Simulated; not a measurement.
All-electron atom: Tm III in [Xe] 4f13.

All-electron calculation, scalar-relativistic Kohn-Sham, PBE, spin-polarised, spherical densities, finite nucleus; open shells are filled with parallel spins first (spin-orbit coupling, left out, can overturn this in heavy ions); Fermi nuclear charge, rms radius 5.2256 fm. Program: a radial shooting solver on a logarithmic mesh with Libxc functionals.

Energy parts (hartree):
total: -13565.3315
kinetic: 14741.3209
electron-nucleus: -33303.6927
Hartree: 5281.8684
exchange-correlation: -284.8281

Orbitals (lengths in bohr, moments of r in powers of bohr; <r^-3> diverges for s and p1/2; r(max) is where P^2 peaks):
| orbital | occ. | eigenvalue (hartree) | r(max) | <r^2> | <r^-3> | <r> |
|---|---|---|---|---|---|---|
| 1s up | 1 | -2178.865 | 0.01261 | 0.0005486 | - | 0.02001 |
| 1s down | 1 | -2178.865 | 0.01261 | 0.0005486 | - | 0.02001 |
| 2s up | 1 | -368.0656 | 0.07189 | 0.008516 | - | 0.08488 |
| 2s down | 1 | -368.0651 | 0.07189 | 0.008516 | - | 0.08488 |
| 2p up | 3 | -325.0845 | 0.05854 | 0.006945 | 15130 | 0.07541 |
| 2p down | 3 | -325.0842 | 0.05854 | 0.006945 | 15130 | 0.07541 |
| 3s up | 1 | -83.13723 | 0.2033 | 0.05581 | - | 0.2210 |
| 3s down | 1 | -83.12110 | 0.2032 | 0.05579 | - | 0.2210 |
| 3p up | 3 | -70.11746 | 0.2002 | 0.05626 | 3280 | 0.2203 |
| 3p down | 3 | -70.10133 | 0.2001 | 0.05624 | 3281 | 0.2203 |
| 3d up | 5 | -54.03092 | 0.1633 | 0.04687 | 433.2 | 0.1999 |
| 3d down | 5 | -54.01864 | 0.1633 | 0.04685 | 433.4 | 0.1998 |
| 4s up | 1 | -16.81594 | 0.4644 | 0.2799 | - | 0.4979 |
| 4s down | 1 | -16.78256 | 0.4643 | 0.2799 | - | 0.4979 |
| 4p up | 3 | -12.53738 | 0.4857 | 0.3179 | 741.7 | 0.5285 |
| 4p down | 3 | -12.50457 | 0.4857 | 0.3179 | 741.3 | 0.5285 |
| 4d up | 5 | -6.85261 | 0.5012 | 0.3796 | 82.33 | 0.5717 |
| 4d down | 5 | -6.82038 | 0.5012 | 0.3799 | 82.27 | 0.5719 |
| 4f up | 7 | -0.65879 | 0.4959 | 0.8637 | 11.49 | 0.7956 |
| 4f down | 6 | -0.63065 | 0.4964 | 0.8876 | 11.39 | 0.8038 |
| 5s up | 1 | -2.50610 | 1.091 | 1.700 | - | 1.228 |
| 5s down | 1 | -2.49066 | 1.093 | 1.707 | - | 1.231 |
| 5p up | 3 | -1.52907 | 1.253 | 2.428 | 90.92 | 1.460 |
| 5p down | 3 | -1.51818 | 1.255 | 2.443 | 90.05 | 1.465 |

The highest occupied level is 4f down at -17.161 eV. Spin moment in Bohr magnetons: 1. For comparison, the ionisation energy in NIST's Atomic Spectra Database is 23.66 eV (semi-empirical). In exact Kohn-Sham theory the highest level is minus the ionisation energy, but local and semilocal functionals leave it too shallow, through self-interaction and a potential that decays too fast; potentials with the right tail come closer. The spin density at the nucleus is 0.311 e/bohr^3 (1s 0.002, 2s -0.240, 3s -3.464, 4s 0.928, 5s 3.084). The density falls to 0.001 e/bohr^3 at r = 3.32 bohr.

Cost: the run behind this took 0.38 s on one thread (processor not recorded).
